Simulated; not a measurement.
# Molecular dynamics of Cl₂FGeH

Input:

```yaml
crystal:
  periodic: [false, false, false]
  atoms:
    - { symbol: Ge, position_ang: [0.020458, 0.027852, -0.022662] }
    - { symbol: F, position_ang: [0.029307, -0.15155, 1.724175] }
    - { symbol: H, position_ang: [1.534286, 0.067994, -0.453793] }
    - { symbol: Cl, position_ang: [-1.076451, 1.703639, -0.802363] }
    - { symbol: Cl, position_ang: [-1.067828, -1.681416, -0.714847] }
basis:
  gaussian: { orbitals: def2-SVP }
hamiltonian:
  xc: revpbe
md:
  timestep: 0.5
  n_steps: 100
  ensemble: nve
  temperature: 500.0
  initial_velocities: maxwell_boltzmann
  seed: 240902
  masses: [{ species: H, mass: 3.016 }]
```

Command:

```bash
$ dft run input.yaml --threads 1 --pin off --max-ram 2048MiB --backend cpu --events-out ev --progress --plain --runs-dir out
```

It goes on from the last frame of an earlier run, with new velocities.

Output, in part (one step line in 2, the closing report, with atoms numbered from 0):

```
md step     0: t =     0.00 fs  T =   500.0 K  F+E_penalty+E_count = -84272.71701401 eV  E_kin = 0.193890 eV  conserved = -84272.52312401 eV  (25 SCF iters)
md step     2: t =     1.00 fs  T =   477.9 K  F+E_penalty+E_count = -84272.70841102 eV  E_kin = 0.185322 eV  conserved = -84272.52308882 eV  (26 SCF iters)
md step     4: t =     2.00 fs  T =   447.5 K  F+E_penalty+E_count = -84272.69657198 eV  E_kin = 0.173520 eV  conserved = -84272.52305230 eV  (27 SCF iters)
md step     6: t =     3.00 fs  T =   414.4 K  F+E_penalty+E_count = -84272.68370929 eV  E_kin = 0.160687 eV  conserved = -84272.52302217 eV  (27 SCF iters)
md step     8: t =     4.00 fs  T =   383.7 K  F+E_penalty+E_count = -84272.67177777 eV  E_kin = 0.148779 eV  conserved = -84272.52299830 eV  (27 SCF iters)
md step    10: t =     5.00 fs  T =   359.2 K  F+E_penalty+E_count = -84272.66227306 eV  E_kin = 0.139289 eV  conserved = -84272.52298381 eV  (27 SCF iters)
md step    12: t =     6.00 fs  T =   343.3 K  F+E_penalty+E_count = -84272.65610137 eV  E_kin = 0.133122 eV  conserved = -84272.52297944 eV  (26 SCF iters)
md step    14: t =     7.00 fs  T =   336.6 K  F+E_penalty+E_count = -84272.65351972 eV  E_kin = 0.130534 eV  conserved = -84272.52298571 eV  (27 SCF iters)
md step    16: t =     8.00 fs  T =   338.1 K  F+E_penalty+E_count = -84272.65412256 eV  E_kin = 0.131121 eV  conserved = -84272.52300178 eV  (26 SCF iters)
md step    18: t =     9.00 fs  T =   345.2 K  F+E_penalty+E_count = -84272.65687934 eV  E_kin = 0.133854 eV  conserved = -84272.52302504 eV  (27 SCF iters)
md step    20: t =    10.00 fs  T =   353.8 K  F+E_penalty+E_count = -84272.66024353 eV  E_kin = 0.137188 eV  conserved = -84272.52305570 eV  (27 SCF iters)
md step    22: t =    11.00 fs  T =   359.1 K  F+E_penalty+E_count = -84272.66233961 eV  E_kin = 0.139252 eV  conserved = -84272.52308714 eV  (27 SCF iters)
md step    24: t =    12.00 fs  T =   356.3 K  F+E_penalty+E_count = -84272.66127866 eV  E_kin = 0.138166 eV  conserved = -84272.52311288 eV  (27 SCF iters)
md step    26: t =    13.00 fs  T =   341.6 K  F+E_penalty+E_count = -84272.65557806 eV  E_kin = 0.132453 eV  conserved = -84272.52312525 eV  (27 SCF iters)
md step    28: t =    14.00 fs  T =   313.4 K  F+E_penalty+E_count = -84272.64464073 eV  E_kin = 0.121524 eV  conserved = -84272.52311709 eV  (27 SCF iters)
md step    30: t =    15.00 fs  T =   273.6 K  F+E_penalty+E_count = -84272.62916428 eV  E_kin = 0.106079 eV  conserved = -84272.52308565 eV  (27 SCF iters)
md step    32: t =    16.00 fs  T =   227.6 K  F+E_penalty+E_count = -84272.61128191 eV  E_kin = 0.088246 eV  conserved = -84272.52303568 eV  (27 SCF iters)
md step    34: t =    17.00 fs  T =   183.8 K  F+E_penalty+E_count = -84272.59424515 eV  E_kin = 0.071265 eV  conserved = -84272.52297992 eV  (26 SCF iters)
md step    36: t =    18.00 fs  T =   151.3 K  F+E_penalty+E_count = -84272.58160028 eV  E_kin = 0.058664 eV  conserved = -84272.52293632 eV  (20 SCF iters)
md step    38: t =    19.00 fs  T =   137.1 K  F+E_penalty+E_count = -84272.57606931 eV  E_kin = 0.053147 eV  conserved = -84272.52292184 eV  (19 SCF iters)
md step    40: t =    20.00 fs  T =   143.5 K  F+E_penalty+E_count = -84272.57857835 eV  E_kin = 0.055638 eV  conserved = -84272.52294027 eV  (26 SCF iters)
md step    42: t =    21.00 fs  T =   167.4 K  F+E_penalty+E_count = -84272.58791427 eV  E_kin = 0.064927 eV  conserved = -84272.52298691 eV  (27 SCF iters)
md step    44: t =    22.00 fs  T =   201.5 K  F+E_penalty+E_count = -84272.60116286 eV  E_kin = 0.078119 eV  conserved = -84272.52304368 eV  (27 SCF iters)
md step    46: t =    23.00 fs  T =   236.3 K  F+E_penalty+E_count = -84272.61473243 eV  E_kin = 0.091640 eV  conserved = -84272.52309235 eV  (27 SCF iters)
md step    48: t =    24.00 fs  T =   263.9 K  F+E_penalty+E_count = -84272.62546534 eV  E_kin = 0.102345 eV  conserved = -84272.52312011 eV  (27 SCF iters)
md step    50: t =    25.00 fs  T =   279.3 K  F+E_penalty+E_count = -84272.63141733 eV  E_kin = 0.108293 eV  conserved = -84272.52312444 eV  (27 SCF iters)
md step    52: t =    26.00 fs  T =   281.1 K  F+E_penalty+E_count = -84272.63211818 eV  E_kin = 0.109010 eV  conserved = -84272.52310849 eV  (27 SCF iters)
md step    54: t =    27.00 fs  T =   271.6 K  F+E_penalty+E_count = -84272.62839568 eV  E_kin = 0.105317 eV  conserved = -84272.52307877 eV  (26 SCF iters)
md step    56: t =    28.00 fs  T =   255.1 K  F+E_penalty+E_count = -84272.62195521 eV  E_kin = 0.098911 eV  conserved = -84272.52304394 eV  (27 SCF iters)
md step    58: t =    29.00 fs  T =   237.0 K  F+E_penalty+E_count = -84272.61490023 eV  E_kin = 0.091889 eV  conserved = -84272.52301164 eV  (27 SCF iters)
md step    60: t =    30.00 fs  T =   222.6 K  F+E_penalty+E_count = -84272.60931394 eV  E_kin = 0.086330 eV  conserved = -84272.52298344 eV  (27 SCF iters)
md step    62: t =    31.00 fs  T =   216.6 K  F+E_penalty+E_count = -84272.60696430 eV  E_kin = 0.084001 eV  conserved = -84272.52296369 eV  (23 SCF iters)
md step    64: t =    32.00 fs  T =   222.2 K  F+E_penalty+E_count = -84272.60910137 eV  E_kin = 0.086147 eV  conserved = -84272.52295393 eV  (23 SCF iters)
md step    66: t =    33.00 fs  T =   240.8 K  F+E_penalty+E_count = -84272.61634853 eV  E_kin = 0.093394 eV  conserved = -84272.52295481 eV  (22 SCF iters)
md step    68: t =    34.00 fs  T =   272.5 K  F+E_penalty+E_count = -84272.62865256 eV  E_kin = 0.105686 eV  conserved = -84272.52296639 eV  (23 SCF iters)
md step    70: t =    35.00 fs  T =   315.4 K  F+E_penalty+E_count = -84272.64528042 eV  E_kin = 0.122292 eV  conserved = -84272.52298797 eV  (27 SCF iters)
md step    72: t =    36.00 fs  T =   365.8 K  F+E_penalty+E_count = -84272.66486350 eV  E_kin = 0.141845 eV  conserved = -84272.52301832 eV  (27 SCF iters)
md step    74: t =    37.00 fs  T =   418.9 K  F+E_penalty+E_count = -84272.68549990 eV  E_kin = 0.162447 eV  conserved = -84272.52305315 eV  (27 SCF iters)
md step    76: t =    38.00 fs  T =   469.0 K  F+E_penalty+E_count = -84272.70495245 eV  E_kin = 0.181861 eV  conserved = -84272.52309106 eV  (27 SCF iters)
md step    78: t =    39.00 fs  T =   510.1 K  F+E_penalty+E_count = -84272.72093865 eV  E_kin = 0.197815 eV  conserved = -84272.52312372 eV  (27 SCF iters)
md step    80: t =    40.00 fs  T =   537.4 K  F+E_penalty+E_count = -84272.73155038 eV  E_kin = 0.208407 eV  conserved = -84272.52314342 eV  (26 SCF iters)
md step    82: t =    41.00 fs  T =   548.2 K  F+E_penalty+E_count = -84272.73573216 eV  E_kin = 0.212589 eV  conserved = -84272.52314299 eV  (27 SCF iters)
md step    84: t =    42.00 fs  T =   543.1 K  F+E_penalty+E_count = -84272.73371049 eV  E_kin = 0.210591 eV  conserved = -84272.52311935 eV  (26 SCF iters)
md step    86: t =    43.00 fs  T =   526.3 K  F+E_penalty+E_count = -84272.72717982 eV  E_kin = 0.204105 eV  conserved = -84272.52307470 eV  (27 SCF iters)
md step    88: t =    44.00 fs  T =   505.5 K  F+E_penalty+E_count = -84272.71905541 eV  E_kin = 0.196034 eV  conserved = -84272.52302165 eV  (27 SCF iters)
md step    90: t =    45.00 fs  T =   489.3 K  F+E_penalty+E_count = -84272.71270601 eV  E_kin = 0.189728 eV  conserved = -84272.52297830 eV  (26 SCF iters)
md step    92: t =    46.00 fs  T =   484.5 K  F+E_penalty+E_count = -84272.71085038 eV  E_kin = 0.187888 eV  conserved = -84272.52296192 eV  (25 SCF iters)
md step    94: t =    47.00 fs  T =   494.0 K  F+E_penalty+E_count = -84272.71454187 eV  E_kin = 0.191563 eV  conserved = -84272.52297866 eV  (26 SCF iters)
md step    96: t =    48.00 fs  T =   515.0 K  F+E_penalty+E_count = -84272.72273251 eV  E_kin = 0.199709 eV  conserved = -84272.52302366 eV  (27 SCF iters)
md step    98: t =    49.00 fs  T =   540.4 K  F+E_penalty+E_count = -84272.73263315 eV  E_kin = 0.209553 eV  conserved = -84272.52307984 eV  (26 SCF iters)
md step   100: t =    50.00 fs  T =   561.1 K  F+E_penalty+E_count = -84272.74070584 eV  E_kin = 0.217576 eV  conserved = -84272.52312942 eV  (26 SCF iters)
Total energy: -84272.74073965 eV, -3096.9661000670 hartree
Atom 0 at     0.041476    -0.016936    -0.059687 Å, force    -0.800381     0.876117     0.441403 eV/Å
Atom 1 at    -0.080315     0.017899     1.687006 Å, force     0.130813    -0.091112     0.097141 eV/Å
Atom 2 at     1.486261     0.061487    -0.456544 Å, force     0.702905    -0.084242    -0.238502 eV/Å
Atom 3 at    -1.073628     1.732819    -0.707262 Å, force     0.156752    -0.033095    -0.046445 eV/Å
Atom 4 at    -1.050878    -1.709092    -0.713937 Å, force    -0.190089    -0.667668    -0.253597 eV/Å
Dipole moment:     0.350720    -0.084413    -0.230833 e Å
```

All steps were run. The conserved energy stayed within 0.041 meV per atom of its start (net change -0.001 meV per atom), so the integration is sound. A run of 0.05 ps of so small a system gives no equilibrium averages.

The same pairs are bonded in the first frame and the last. Pairs count as bonded within 1.25 times the sum of covalent radii (0.12 Å more for H–H).

Last frame:

```xyz
5
Properties=species:S:1:pos:R:3
Ge 0.042 -0.017 -0.060
F -0.080 0.018 1.687
H 1.486 0.061 -0.457
Cl -1.074 1.733 -0.707
Cl -1.051 -1.709 -0.714
```

Run time: 3.3 min on 1 thread of Arm Neoverse V2 (shared host), peak memory 0.12 GiB.
